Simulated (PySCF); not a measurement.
# What settings do to a single point of [Gd(HCOO)]2+

The sound run of [Gd(HCOO)]2+ (singlet in the valence; each metal's 4f electrons, 7 of them, lie in its core potential, out of spins and levels) uses PySCF 2.14.0, RKS r2SCAN, Gd lcecp-1-SVP with ECP53, O def2-SVP, C def2-SVP, H def2-SVP; non-relativistic Hamiltonian with scalar-relativistic core potentials where named; density fitting; no spin-orbit coupling, grid (50, 194), threshold 1e-8 Eh and 55 cycles, at the relaxed geometry:

```xyz
5

Gd    0.0000    0.0000   -0.2809
O     1.0900    0.0000    1.5789
O    -1.0900    0.0000    1.5789
C     0.0000    0.0000    2.2656
H     0.0000    0.0000    3.3737
```

There Gd1 has a Mulliken charge of 1.94 e and the dipole about the centre of mass is 2.78 D. Each run below changes one thing and starts from free metal ions and neutral atoms unless it says otherwise; with 55 cycles, smearing, a level shift and second-order steps follow where DIIS fails, and their cycles count. Energy shifts count from the sound run. On f atoms grids over 110 angular points are at least (60, 302).

```csv
change,outcome,cycles,energy shift (eV),largest force component (eV/Å),charge on Gd1 (e),dipole about the centre of mass (D)
cycle limit 3,not converged,3,–,–,–,–
"charge changed by +4, spin kept, limit 75 cycles",converged,16,–,20.97,2.86,22.82
all coordinates × 1.12,converged,11,2.06,6.20,2.03,3.24
threshold 0.0001,converged,7,0.0001,0.01,1.95,2.79
```

**Question.** How does the run with this change end: start from a density of up to 30 smeared cycles (not counted)?

**Answer.** outcome converged, cycles 7, energy shift (eV) 0.0000, largest force component (eV/Å) 0.01, charge on Gd1 (e) 1.94, dipole about the centre of mass (D) 2.78.

Unsound on purpose, so not properties of the compound: charge changed by +4, spin kept, limit 75 cycles.

Forces carry noise of the integration grid, about 0.01 to 0.03 eV/Å.

No frequency check is given that shows the relaxed geometry to be a minimum. An lcecp potential fixes the number of 4f electrons, so in runs with it no electron can move into or out of that shell.

Run times: 7 timed runs behind this (inputs of 5 atoms; 1 unconverged or failed) lasted 0.9 to 23 s of wall time each (median 4 s), on 2 threads of Arm Neoverse V1. The hosts were shared with other jobs, which can slow a run.
